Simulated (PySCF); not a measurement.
These compounds are isomers of formula C6H11ClOSi.

A. `CC(C)=C(C=O)C[SiH2]Cl`
B. `InChI=1S/C6H11ClOSi/c1-8-6-4-2-3-5-9(6)7/h2,4,6,9H,3,5H2,1H3/t6-,9-/m0/s1`
C. SMILES CC/C(C(=O)Cl)=C(\C)[SiH3]

Spectrum 1. 1H NMR (300 MHz, computed): δ 6.46 (m, 1H), 6.19 (m, 1H), 5.25 (m, 1H), 3.58 (s, 3H), 3.40 (m, 1H), 2.46 (m, 1H), 1.69 (m, 1H), 1.11 (m, 1H), 0.69 (m, 1H). 13C{1H} NMR (computed): δ 139.3 (CH), 135.0 (CH), 76.4 (CH), 61.2 (CH3), 24.7 (CH2), 15.0 (CH2).

Spectrum 2. 1H NMR (300 MHz, computed): δ 4.27 (s, 3H), 2.79 (q, 2H), 2.47 (s, 3H), 1.15 (t, 3H). 13C{1H} NMR (computed): δ 186.1 (C), 184.5 (C), 149.9 (C), 27.4 (CH3), 27.0 (CH2), 16.9 (CH3).

Spectrum 3. 1H NMR (300 MHz, computed): δ 9.62 (s, 1H), 5.68 (t, 2H), 2.37 (s, 3H), 2.14 (s, 3H), 1.45 (t, 2H). 13C{1H} NMR (computed): δ 193.1 (CH), 175.8 (C), 141.7 (C), 27.9 (CH3), 22.6 (CH3), 20.2 (CH2).

[PySCF: PBE0/pcSseg-1 with gauge-including orbitals; coordinates at the GFN2-xTB level; gas phase; relativity neglected; fast rotation and ring inversion assumed for equivalent nuclei; a single conformation]

Chemical shifts δ = σref − σ; 1H (σ = 31.72 ppm) and 13C (σ = 186.93 ppm) vs TMS, all at this level. Where no couplings were computed, multiplicities follow the n + 1 count of equivalent neighbours, and m marks all less simple cases (inequivalent or close neighbours, rings, F or P nearby). Shifts are as computed. Against solution values, carbons near 30 ppm lie about +3 ppm off and those near 130 ppm about +5 ppm; carbons on Cl a further +6 ppm. Of 1211 compounds with measured shifts, 218 miss one by over three times the rms of a fit or turn the order of signals round; such compounds aren't used in these exercises. Carbons bonded to Cl come out too deshielded.

Match each spectrum to its structure.

Results:

1–B, 2–C, 3–A.

- Spectrum 1 (B): 6 13C signals; δC 139.3 is an alkene CH; δC 135.0 is an alkene CH.
- Spectrum 2 (C): 6 13C signals; δC 186.1 is a β carbon of a C=C–C=O unit; δC 149.9 is an α carbon of a C=C–C=O unit.
- Spectrum 3 (A): 6 13C signals; δC 193.1 is an aldehyde carbonyl carbon; δC 175.8 is a β carbon of a C=C–C=O unit.

Timing: 3 timed runs behind this (PBE0/pcSseg-1 NMR shielding; inputs of 20 atoms) needed 32 s to 2 min of wall time each, on one thread of Intel Xeon at 2.5 GHz or Intel Xeon at 2.7 GHz (where recorded). Some hosts were shared, so the times are rough.
